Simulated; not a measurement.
Stepwise reaction of `C[N](C)[In]([F])[N](C)C` with hydrogen sulfide, as a gas-phase model of exchange steps in deposition or etching. ΔE in kJ/mol.

Isolated molecules relaxed with PBE0-D4/def2-TZVP; ΔE leaves out vibrations. CCSD(T)/CBS is the MP2 limit (def2-TZVPP, def2-QZVPP) plus CCSD(T) − MP2 in def2-TZVPP, frozen cores. This one scheme is used for every species. DFT in def2-TZVPP. B3LYP here is the variant with VWN-RPA as its local correlation; programs differ in this. Elements past krypton have def2 core potentials. For In outer-core shells are correlated without core-valence functions, which leaves a few kJ/mol of doubt a bond. One conformer a species, not always the lowest.

```
step                                                    reaction  PBE-D4  B3LYP-D4  ωB97M-V  CCSD(T)/CBS
   2  `C[N](C)[In]([F])[SH]` + H₂S → `[F][In]([SH])[SH]` + `CNC`   -86.3     -84.9    -85.4        -76.7
```

**Question.** Give the row of step 1, `C[N](C)[In]([F])[N](C)C` + H₂S → `C[N](C)[In]([F])[SH]` + `CNC`. (An estimate is asked.)

**Answer.** Computed: 
```csv
step,reaction,PBE-D4,B3LYP-D4,ωB97M-V,CCSD(T)/CBS
1,`C[N](C)[In]([F])[N](C)C` + H₂S → `C[N](C)[In]([F])[SH]` + `CNC`,-93.0,-91.9,-94.3,-85.3
```

**Question.** By hand: ΔE of the 2 steps together at CCSD(T)/CBS.

**Answer.** (-85.3) + (-76.7) = -162.0 kJ/mol, or -81.0 kJ/mol a step.

In ΔE each step is higher than the one before. All are downhill at CCSD(T)/CBS. PBE-D4 differs from CCSD(T)/CBS by -9.6 to -7.7 kJ/mol a step. Only this route is followed, and other bonds may react first. Isolated molecules leave out the surface, adducts and barriers. Largest T1 diagnostic: 0.015.

Wall-clock times of runs on species here (3 to 20 atoms): PBE-D4/def2-TZVPP single point (5 runs), 0.2 to 3.8 s each on 2 to 4 threads, plus one NVIDIA H100 GPU for 2 of the runs; PBE0-D4/def2-TZVP vibrational analysis (3 runs), 2.9 to 67 s each on 2 to 4 threads. They ran on AMD EPYC 7R13 or Arm Neoverse V2 (where recorded). Some hosts and some GPUs were shared with other jobs. The program was a development build.
